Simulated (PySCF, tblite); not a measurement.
Give a GFN2-xTB geometry of `C(O[C@@H]1CC=C[S@@]1=O)C=C`.

```
atom  x, y, z in Å
C1     3.8547    0.3373   -0.1183
C2     2.8045   -0.4167    0.1402
C3     1.4851    0.1097    0.6100
O4     0.4524   -0.6065   -0.0417
C5    -0.8169   -0.2900    0.3887
C6    -1.8588   -1.1626   -0.2979
C7    -3.0841   -0.3347   -0.4946
C8    -2.9577    0.9693   -0.3458
S9    -1.2664    1.5286   -0.0002
O10   -0.6902    1.8807   -1.2995
H11    3.8221    1.4097   -0.0178
H12    4.7911   -0.0870   -0.4364
H13    2.8372   -1.4909    0.0250
H14    1.3921    1.1838    0.3985
H15    1.3939   -0.0357    1.7021
H16   -0.9076   -0.3341    1.4872
H17   -1.4597   -1.4748   -1.2678
H18   -2.0682   -2.0629    0.2826
H19   -4.0081   -0.8246   -0.7649
H20   -3.7206    1.7120   -0.4871
```

Any rigid rotation of these coordinates is as good. Atoms count from 1 in this order. The C–S distances run from 1.815 Å (C8–S9, drawn single) to 1.913 Å (C5–S9, drawn single), a spread of 0.098 Å. The 2 C–O bonds span 1.377 Å (O4–C5, drawn single) to 1.416 Å (C3–O4, drawn single), a spread of 0.039 Å. Of the pairs four or more bonds apart, S9···H14 is among the closest relative to their van der Waals radii: 2.71 Å, 90 % of the sum of Bondi's values. O4 (ether oxygen) is bent (angle 114.3°).

Bonds between heavy atoms (Å): C1=C2 1.318, C2–C3 1.496, C3–O4 1.416, O4–C5 1.377, C5–C6 1.523, C6–C7 1.492, C7=C8 1.319, C8–S9 1.815, S9=O10 1.464, C5–S9 1.913.

Structure optimised with GFN2-xTB, isolated species.

Point group: C1 (no symmetry element, even within 0.4 Å). Its GFN2-xTB frequencies are all real (lowest 35 cm⁻¹). The numbers are those of one conformer (C1–C2–C3–O4 140°, C2–C3–O4–C5 175°, C3–O4–C5–C6 -176°, O4–C5–C6–C7 -146°, C5–C6–C7–C8 14°, C7–C8–S9–O10 94°, O4–C5–S9–C8 143°). 3 starts were optimised and ended at 0.00, 0.18 and 0.25 kcal/mol (GFN2-xTB); the lowest of these is shown.

These are computed values.

One of the runs behind this, the PBE0/pcSseg-1 NMR shielding run (20 atoms in its input), took 46 s (wall time) on one thread (processor not recorded).
